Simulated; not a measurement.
All-electron atom: the ruthenium ion Ru4+ in [Kr] 4d4 (the NIST ground configuration). Method: non-relativistic Kohn-Sham, Wu-Cohen GGA, spin-polarised, spherical densities, point nucleus; open shells are filled with parallel spins first (spin-orbit coupling, left out, can overturn this in heavy ions); relativity is left out, which matters for an element this heavy; computed with a radial shooting solver on a logarithmic mesh with Libxc functionals.

Local quantities along the radius. ELF = 1/(1 + alpha^2) is the electron localisation function; alpha = (tau - tau_W)/tau_unif compares the Pauli kinetic energy density with that of the uniform gas (summed over spins); r v_xc is r times the local exchange-correlation potential of spin up (hartree bohr); -r V(r) is the screened charge that the Kohn-Sham potential of spin up presents (atomic units); 4 pi r^2 rho is in e/bohr.

| r (bohr) | ELF | alpha | r v_xc | -r V(r) | 4 pi r^2 rho |
|---|---|---|---|---|---|
| 0.001731 | 1.000 | 0.01979 | -0.09458 | 43.68 | 1.925 |
| 0.00229 | 1.000 | 0.02114 | -0.1138 | 43.57 | 3.208 |
| 0.00303 | 0.999 | 0.02308 | -0.1381 | 43.42 | 5.261 |
| 0.004009 | 0.999 | 0.02592 | -0.1687 | 43.22 | 8.451 |
| 0.005305 | 0.999 | 0.03025 | -0.2063 | 42.96 | 13.20 |
| 0.007019 | 0.999 | 0.03712 | -0.2514 | 42.61 | 19.89 |
| 0.009287 | 0.998 | 0.04870 | -0.3036 | 42.16 | 28.55 |
| 0.01229 | 0.995 | 0.06973 | -0.3608 | 41.57 | 38.49 |
| 0.01613 | 0.988 | 0.1100 | -0.4174 | 40.84 | 47.64 |
| 0.02134 | 0.961 | 0.2007 | -0.4705 | 39.90 | 53.75 |
| 0.02824 | 0.851 | 0.4184 | -0.5120 | 38.73 | 54.19 |
| 0.03736 | 0.550 | 0.9045 | -0.5410 | 37.29 | 49.92 |
| 0.04943 | 0.317 | 1.466 | -0.5673 | 35.54 | 47.03 |
| 0.06541 | 0.399 | 1.228 | -0.6396 | 33.48 | 52.56 |
| 0.08654 | 0.665 | 0.7100 | -0.7834 | 31.11 | 64.36 |
| 0.1145 | 0.759 | 0.5638 | -0.8786 | 28.39 | 68.33 |
| 0.1515 | 0.561 | 0.8851 | -0.8908 | 25.37 | 56.63 |
| 0.1989 | 0.300 | 1.528 | -0.8770 | 22.21 | 45.38 |
| 0.2631 | 0.505 | 0.9906 | -1.037 | 18.92 | 49.74 |
| 0.3482 | 0.762 | 0.5589 | -1.190 | 15.71 | 53.07 |
| 0.4606 | 0.691 | 0.6687 | -1.127 | 12.79 | 36.05 |
| 0.6095 | 0.231 | 1.822 | -0.9464 | 10.32 | 16.96 |
| 0.8064 | 0.386 | 1.260 | -1.031 | 8.364 | 13.25 |
| 1.067 | 0.787 | 0.5196 | -1.202 | 6.825 | 13.05 |
| 1.412 | 0.715 | 0.6311 | -1.134 | 5.697 | 7.683 |
| 1.868 | 0.380 | 1.276 | -0.8974 | 5.027 | 2.535 |
| 2.452 | 0.082 | 3.337 | -0.5173 | 4.537 | 0.5025 |
| 3.244 | 0.006 | 12.38 | -0.4414 | 4.443 | 0.05129 |
| 4.293 | 0.000 | 83.58 | -0.1958 | 4.196 | 0.002101 |

On this mesh the ELF has minima near r = 0.049, 0.20, 0.70 bohr, which separate the shells, and maxima near 0.11 (0.76), 0.40 (0.77), 1.1 (0.79).

Run time: the calculation behind this needed 0.24 s of wall time on one thread (processor not recorded).
